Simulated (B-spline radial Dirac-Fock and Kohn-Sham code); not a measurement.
## Subshell cross sections of Cr¹⁹⁺, photon energy 11100 eV

System: chromium as Cr¹⁹⁺ in the configuration [He] 2s2 2p1.

Method: the independent-particle Dirac-Slater model, thresholds from Dirac-Fock. Computed with a radial finite-basis atomic code. The asymmetry parameter β is from the dipole term alone. Kinetic energies are from the vacuum level. Open shells are spread statistically over j, without multiplet splitting.

```tsv
subshell	electrons	binding (eV)	kinetic (eV)	σ (kb)	β
1s	2	7089.6	4010.4	8.26	2.00
2s	2	1538.8	9561.2	0.718	2.00
2p1/2	0.33	1497.2	9602.8	0.0196	0.64
2p3/2	0.67	1486.3	9613.7	0.0363	0.61
```

Branching ratios of the spin-orbit partners (statistical value in brackets): 2p 1.86 (2.00).
